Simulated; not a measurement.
Start from `N=COCF` and change one atom or group to get `FCO[SiH3]`.

PBE0-D4/def2-TZVP geometries, multiplicity 1. Each molecule was computed in one conformer, which needn't be the lowest.

```json
{"property": "HOMO–LUMO gap (B3LYP/def2-TZVPP) / eV", "`N=COCF`": "8.04"}
{"property": "size of the dipole moment (B3LYP/def2-TZVPP) / D", "`N=COCF`": "1.14"}
{"property": "zero-point energy (PBE0-D4/def2-TZVP) / kJ/mol", "`N=COCF`": "177.2"}
{"property": "LUMO energy (B3LYP/def2-TZVPP) / eV", "`N=COCF`": "-0.12"}
{"property": "HOMO–LUMO gap (ωB97M-V/def2-TZVPP) / eV", "`N=COCF`": "13.24"}
{"property": "LUMO energy (ωB97M-V/def2-TZVPP) / eV", "`N=COCF`": "2.42"}
```

Task: What does the change do to each property? (An estimate is asked.)

Result: the program gave:
| property | `FCO[SiH3]` | shift |
| --- | --- | --- |
| HOMO–LUMO gap (B3LYP/def2-TZVPP) / eV | 8.60 | 0.56 |
| size of the dipole moment (B3LYP/def2-TZVPP) / D | 1.32 | 0.18 |
| zero-point energy (PBE0-D4/def2-TZVP) / kJ/mol | 159.1 | -18.1 |
| LUMO energy (B3LYP/def2-TZVPP) / eV | -0.02 | 0.10 |
| HOMO–LUMO gap (ωB97M-V/def2-TZVPP) / eV | 13.09 | -0.15 |
| LUMO energy (ωB97M-V/def2-TZVPP) / eV | 1.89 | -0.53 |

Dipoles are sizes alone; their direction can turn.

B3LYP here is the variant with VWN-RPA as its local correlation; programs differ in this.

Positive LUMOs are unbound, so they and the gaps depend on the basis.

Wall times of runs on species here (9 atoms): PBE0-D4/def2-TZVPP single point (2 runs), 3.3 s each; B97M-V/def2-TZVPP single point (2 runs), 11 s each; wB97M-V/def2-TZVPP single point (2 runs), 12 to 13 s each; PBE0-D4/def2-TZVP relaxation (2 runs), 32 to 45 s each; PBE0-D4/def2-TZVP vibrational analysis (2 runs), 2 to 2.2 min each. They ran on 2 threads of Arm Neoverse V1. The hosts were shared with other jobs. The program was a development build.
